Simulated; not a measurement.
Values are calculated unless marked as measured or tabulated.
Ionisation ladder of bismuth, from Bi50+ to Bi56+. Each ion is in the ground configuration listed by NIST, and IE = E(next ion) - E(this ion). Level of theory: scalar-relativistic Kohn-Sham, PBE, spin-polarised, spherical densities, finite nucleus; open shells are filled with parallel spins first (spin-orbit coupling, left out, can overturn this in heavy ions); Fermi nuclear charge, rms radius 5.5211 fm (a radial shooting solver on a logarithmic mesh with Libxc functionals).

| species | configuration | E (hartree) | IE, Delta-SCF (eV) | -e(HOMO) (eV) | HOMO | IE, NIST (eV) | kind | error (eV) |
|---|---|---|---|---|---|---|---|---|
| Bi50+ | [Ar] 3d10 4s2 4p3 | -19681.0446 | 2897.6 | 2867.2 | 4p up | 2835 | theory | +62.6 |
| Bi51+ | [Ar] 3d10 4s2 4p2 | -19574.5598 | 2961.7 | 2931.5 | 4p up | 3078 | theory | -116.3 |
| Bi52+ | [Ar] 3d10 4s2 4p1 | -19465.7190 | 3025.1 | 2995.3 | 4p up | 3151 | theory | -125.9 |
| Bi53+ | [Ar] 3d10 4s2 | -19354.5491 | 3346.1 | 3315.1 | 4s | 3329 | theory | +17.1 |
| Bi54+ | [Ar] 3d10 4s1 | -19231.5809 | 3418.9 | 3387.6 | 4s up | 3402 | semi-emp. | +17.1 |
| Bi55+ | [Ar] 3d10 | -19105.9404 | 5647.9 | 5577.7 | 3d | 5599 | theory | +48.9 |
| Bi56+ | [Ar] 3d9 | -18898.3844 | 5795.6 | 5724.8 | 3d down | 5740 | theory | +55.6 |

Reference values: NIST Atomic Spectra Database (exp. = measured, semi-emp. = semi-empirical, theory = theoretical value adopted there). Errors are taken from the NIST values before rounding. The ionisation energy per charge of the ion left behind rises most, in proportion, at Bi55+ ([Ar] 3d10), from 62.161 to 100.86 eV. Open shells are spherical and high-spin; term and fine-structure splittings are not resolved. Spin-orbit splitting is averaged out at the scalar-relativistic level.

Timing: 8 timed runs behind this took 0.18 to 5.4 s of wall time each (median 0.2 s), on one thread (processor not recorded).
